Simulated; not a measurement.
Values are calculated unless marked as measured or tabulated.
Kinetic energies: the exact non-interacting value of the Kohn-Sham orbitals and orbital-free approximations, as 100 (|E| - |E exact|)/|E exact|, negative where the magnitude is too small. Species: Ne [Ne]; Rn [Rn]; Sr20+ [Ar]; Kr [Kr]; Te4+ [Kr] 4d10 5s2. Code: a radial shooting solver on a logarithmic mesh with Libxc functionals. Model: non-relativistic Kohn-Sham, r2SCAN, spin-polarised, spherical densities, point nucleus; meta-GGA in the generalised Kohn-Sham scheme. Every spin shell is full or empty, so the densities are truly spherical. Functionals are evaluated on that one density, not self-consistently.

| functional | Ne | Rn | Sr20+ | Kr | Te4+ |
|---|---|---|---|---|---|
| exact (hartree) | 128.640 | 21866.5 | 2903.13 | 2752.25 | 6608.62 |
| Thomas-Fermi | -8.48 | -4.49 | -6.71 | -5.86 | -5.23 |
| von Weizsacker | -29.70 | -65.44 | -49.82 | -53.63 | -58.92 |
| TF + vW | +61.82 | +30.07 | +43.48 | +40.51 | +35.86 |
| TF + vW/9 | -0.67 | -0.65 | -1.13 | -0.71 | -0.66 |
| revAPBEK | +0.51 | +0.20 | -0.06 | +0.35 | +0.31 |
| Thakkar | -0.14 | -0.78 | -0.82 | -0.46 | -0.57 |
| Pearson | -2.48 | -0.79 | -1.64 | -1.05 | -0.90 |
| LKT | +36.69 | +15.51 | +23.67 | +21.81 | +18.95 |

Cost: 5 timed runs behind this needed 0.17 to 0.38 s of wall time each (median 0.27 s), on one thread (processor not recorded).
